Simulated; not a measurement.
Species: the antimony ion Sb+. Configuration: [Kr] 4d9 5s2 5p3 (not the ground configuration).

All-electron calculation, scalar-relativistic Kohn-Sham, PBEsol, spin-polarised, spherical densities, point nucleus; open shells are filled with parallel spins first (spin-orbit coupling, left out, can overturn this in heavy ions). Program: a radial shooting solver on a logarithmic mesh with Libxc functionals.

Energy parts (eV):
| part | energy |
|---|---|
| total | -176253.868 |
| kinetic | 184336.843 |
| electron-nucleus | -425606.763 |
| Hartree | 69551.353 |
| exchange-correlation | -4535.300 |

Orbitals (lengths in bohr, moments of r in powers of bohr):
orbital  occ.  eigenvalue (eV)      <r>
1s up       1        -30307.16  0.02843
1s down     1        -30307.07  0.02843
2s up       1        -4627.085   0.1227
2s down     1        -4626.747   0.1227
2p up       3        -4156.380   0.1072
2p down     3        -4156.075   0.1071
3s up       1        -920.5868   0.3307
3s down     1        -920.3426   0.3307
3p up       3        -767.2033   0.3289
3p down     3        -766.9294   0.3288
3d up       5        -533.0833   0.3055
3d down     5        -532.7293   0.3054
4s up       1        -164.9583   0.7872
4s down     1        -163.8175   0.7870
4p up       3        -117.6655   0.8461
4p down     3        -116.5129   0.8456
4d up       5         -48.6664    1.006
4d down     4         -47.4110    1.002
5s up       1         -23.8102    2.073
5s down     1         -21.3990    2.068
5p up       3         -14.3797    2.495
5p down     0         -11.9444    2.545
5d up       0          -4.1729    4.258

The highest occupied level is 5p up at -14.380 eV. The density falls to 0.001 e/bohr^3 at r = 4.25 bohr. Summed over all electrons, <r^2> = 50.05 bohr^2, which gives a Langevin (diamagnetic) susceptibility term of -39.6 x 10^-6 cm^3/mol.

Cost: the run behind this took 0.36 s of wall time on one thread (processor not recorded).
